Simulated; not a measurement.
Relaxation of CH5FO2Si (10 atoms, charge 0, multiplicity 1), to a largest force component of 0.02 eV/Å in at most 40 steps.

These are results of RKS LDA/STO-3G, not measurements.

```xyz
10
Properties=species:S:1:pos:R:3
Si 0.096 -0.026 -1.878
F -1.458 0.379 -1.899
H 0.785 1.185 -1.443
H 0.411 -0.400 -3.247
H 0.202 -1.121 -0.928
O -0.173 0.873 1.548
C -0.175 -0.353 2.040
O 0.789 -1.040 2.200
H 0.730 1.157 1.328
H -1.207 -0.654 2.279
```

Problem. Where does it end, and by what steps?

Solution. It did not converge within its limit. Limits of this set-up: minimal basis. After 39 steps the energy has fallen by 1.157 eV; O8 moved furthest, 1.73 Å.

```json
{"step": "0", "energy less start (eV)": "0.0000", "largest force component (eV/Å)": "4.948", "accepted": "yes"}
{"step": "2", "energy less start (eV)": "-0.6414", "largest force component (eV/Å)": "0.834", "accepted": "yes"}
{"step": "4", "energy less start (eV)": "-0.6663", "largest force component (eV/Å)": "0.482", "accepted": "yes"}
{"step": "6", "energy less start (eV)": "-0.6887", "largest force component (eV/Å)": "0.238", "accepted": "yes"}
{"step": "8", "energy less start (eV)": "-0.7097", "largest force component (eV/Å)": "0.332", "accepted": "yes"}
{"step": "10", "energy less start (eV)": "-0.7373", "largest force component (eV/Å)": "0.688", "accepted": "yes"}
{"step": "12", "energy less start (eV)": "-0.7481", "largest force component (eV/Å)": "0.224", "accepted": "yes"}
{"step": "14", "energy less start (eV)": "-0.7647", "largest force component (eV/Å)": "0.309", "accepted": "yes"}
{"step": "16", "energy less start (eV)": "-0.7743", "largest force component (eV/Å)": "0.256", "accepted": "yes"}
{"step": "18", "energy less start (eV)": "-0.7824", "largest force component (eV/Å)": "0.222", "accepted": "yes"}
{"step": "20", "energy less start (eV)": "-0.7922", "largest force component (eV/Å)": "0.419", "accepted": "yes"}
{"step": "22", "energy less start (eV)": "-0.8325", "largest force component (eV/Å)": "0.833", "accepted": "yes"}
{"step": "24", "energy less start (eV)": "-0.9951", "largest force component (eV/Å)": "0.626", "accepted": "yes"}
{"step": "26", "energy less start (eV)": "-1.0285", "largest force component (eV/Å)": "0.174", "accepted": "yes"}
{"step": "28", "energy less start (eV)": "-1.0787", "largest force component (eV/Å)": "0.336", "accepted": "yes"}
{"step": "30", "energy less start (eV)": "-1.1267", "largest force component (eV/Å)": "0.782", "accepted": "yes"}
{"step": "32", "energy less start (eV)": "-1.1059", "largest force component (eV/Å)": "1.262", "accepted": "no"}
{"step": "34", "energy less start (eV)": "-1.1512", "largest force component (eV/Å)": "0.099", "accepted": "yes"}
{"step": "36", "energy less start (eV)": "-1.1561", "largest force component (eV/Å)": "0.115", "accepted": "yes"}
{"step": "38", "energy less start (eV)": "-1.1565", "largest force component (eV/Å)": "0.082", "accepted": "no"}
{"step": "39", "energy less start (eV)": "-1.1569", "largest force component (eV/Å)": "0.027", "accepted": "yes"}
```

```xyz
10
Properties=species:S:1:pos:R:3
Si -0.181 -0.074 -1.835
F -1.337 -0.397 -0.679
H 0.227 1.319 -1.729
H -0.781 -0.324 -3.135
H 0.961 -0.951 -1.630
O 1.122 0.403 1.405
C -0.193 -0.054 1.689
O -0.581 -0.215 2.870
H 1.506 0.513 2.363
H -0.746 -0.220 0.681
```

The run took 35 s on 1 thread of Intel(R) Xeon(R) 6975P-C (Granite Rapids) (shared host), peak memory 0.15 GiB.
